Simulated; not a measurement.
Molecule: AlH, charge 0, multiplicity 1. SMILES: [AlH]
Geometry: optimised at B3LYP-D3(BJ)/def2-TZVP.

Property: vertical triplet-singlet gap (E(triplet) - E(singlet); each state is the SCF solution reached for its spin; for the singlet the Hartree-Fock reference is unstable and T1 is 0.014), in eV. Conventions: valence correlation only, UHF/UKS for unpaired electrons, spin-orbit terms neglected. Non-relativistic. CBS marks a two-point X^-3 extrapolation of the correlation energy; Hartree-Fock from the larger set.

```csv
level,program,vertical triplet-singlet gap (eV)
HF/def2-TZVPPD,unnamed code,1.20
r2SCAN/def2-TZVPD,unnamed code,1.51
"MP2/CBS(aug-cc-pV(T+d)Z,aug-cc-pV(Q+d)Z)",unnamed code,(withheld)
CCSD/def2-TZVPPD,unnamed code,1.90
CCSD/aug-cc-pV(Q+d)Z,unnamed code,1.90
CCSD(T)/def2-SVPD,unnamed code,(withheld)
"CCSD(T)/CBS(aug-cc-pV(T+d)Z,aug-cc-pV(Q+d)Z)",unnamed code,1.90
```

What belongs in the gaps?


- MP2/CBS(aug-cc-pV(T+d)Z,aug-cc-pV(Q+d)Z), vertical triplet-singlet gap (eV): 1.79
- CCSD(T)/def2-SVPD, vertical triplet-singlet gap (eV): 1.86
